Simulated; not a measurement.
Bk94+, configuration [He] 2s1.

All-electron calculation, non-relativistic Kohn-Sham, LDA (Slater exchange, Perdew-Wang correlation), spin-unpolarised, spherical densities, point nucleus; relativity is left out, which matters for an element this heavy; without spin polarisation the odd electron is poorly described. Program: a radial shooting solver on a logarithmic mesh with Libxc functionals.

Energy parts (hartree):
part                       energy
total                 -10476.4951
kinetic                10476.1208
electron-nucleus      -21060.8350
Hartree                  168.0787
exchange-correlation     -59.8595

Orbitals (lengths in bohr, moments of r in powers of bohr; r(90%) holds 90 % of the orbital's charge):
orbital,occ.,eigenvalue (hartree),<r>,<r^4>,r(90%)
1s,2,-4598.918,0.01554,2.603e-07,0.0276
2s,1,-1130.408,0.06268,0.00003437,0.0954
2p,0,-1123.776,0.05247,0.00002044,0.0839
3s,0,-498.3110,0.1416,0.0007444,0.204

The highest occupied level is 2s at -30760 eV. The density falls to 0.001 e/bohr^3 at r = 0.23 bohr. The electron density at the nucleus is 6.115e+05 e/bohr^3. For comparison, the ionisation energy in NIST's Atomic Spectra Database is 37458 eV (theoretical). In exact Kohn-Sham theory the highest level is minus the ionisation energy, but local and semilocal functionals leave it too shallow, through self-interaction and a potential that decays too fast; potentials with the right tail come closer. Summed over all electrons, <r^2> = 0.005229 bohr^2, which gives a Langevin (diamagnetic) susceptibility term of -0.00414 x 10^-6 cm^3/mol. Virial ratio -V/T = 2.00004.

Timing: the calculation behind this took 0.03 s of wall time on one thread (processor not recorded).
